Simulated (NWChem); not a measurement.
```
                       SMILES          formula  geometry optimised at
-  --------------------------  ---------------  ---------------------
A            O=CO[SiH2][SiH3]         CH6O2Si2          PBE0/def2-SVP
B                      N[Si]I  SiNH2I, singlet          PBE0/def2-SVP
C           O=C1C[Si@@H](F)O1        C2H3FO2Si          PBE0/def2-SVP
D  [Ta]([CH3])([F])(=[NH])[F]         CH4F2NTa          PBE0/def2-SVP
```

Question: Rank by dipole moment, lowest first, as NWChem gives it at TPSSh/def2-SVP; def2 core potentials past Kr. Flexible species stand in one conformer each, which need not be the lowest.

Answer: D (1.08 D), A (1.34 D), B (3.28 D), C (3.55 D)
